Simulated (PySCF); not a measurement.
# Computed vibrations of [AcH4]−

[AcH4]− (singlet). PySCF 2.14.0, RKS PBE0, Ac Stuttgart RSC 1997 with ECP60, H def2-SVP; non-relativistic Hamiltonian with scalar-relativistic core potentials where named; density fitting; no spin-orbit coupling. Central differences of gradients.

```xyz
5

Ac    0.0000    0.0000    0.0000
H     1.3265    1.3265    1.3265
H    -1.3265   -1.3265    1.3265
H     1.3265   -1.3265   -1.3265
H    -1.3265    1.3265   -1.3265
```

Run from Python with OMP_NUM_THREADS=2. Where DIIS fails, smearing, a level shift and second-order steps follow.
It took 28 s on 2 threads of Intel(R) Xeon(R) Platinum 8488C (Sapphire Rapids), on a shared host.

(1) What are the harmonic wavenumbers and infrared intensities?

(2) Is this a minimum?

Answers

(1) Modes are labelled in Td; negative numbers are unstable modes, those under 60 cm⁻¹ near the noise; a finer grid moves soft modes by up to 10 cm⁻¹.
```json
{"cm⁻¹": "400", "km/mol": "444.1", "symmetry": "t2"}
{"cm⁻¹": "400", "km/mol": "444.1", "symmetry": "t2"}
{"cm⁻¹": "400", "km/mol": "444.1", "symmetry": "t2"}
{"cm⁻¹": "468", "km/mol": "0.0", "symmetry": "e"}
{"cm⁻¹": "468", "km/mol": "0.0", "symmetry": "e"}
{"cm⁻¹": "1111", "km/mol": "1328.9", "symmetry": "t2"}
{"cm⁻¹": "1111", "km/mol": "1328.9", "symmetry": "t2"}
{"cm⁻¹": "1111", "km/mol": "1328.9", "symmetry": "t2"}
{"cm⁻¹": "1221", "km/mol": "0.0", "symmetry": "a1"}
```

(2) Yes. Ideal gas at 298.15 K and 1 bar: S = 256.9 J/(mol K), Cp = 67.0 J/(mol K), H − H(0 K) = 13.9 kJ/mol (rigid rotor, harmonic modes, spin degeneracy alone).
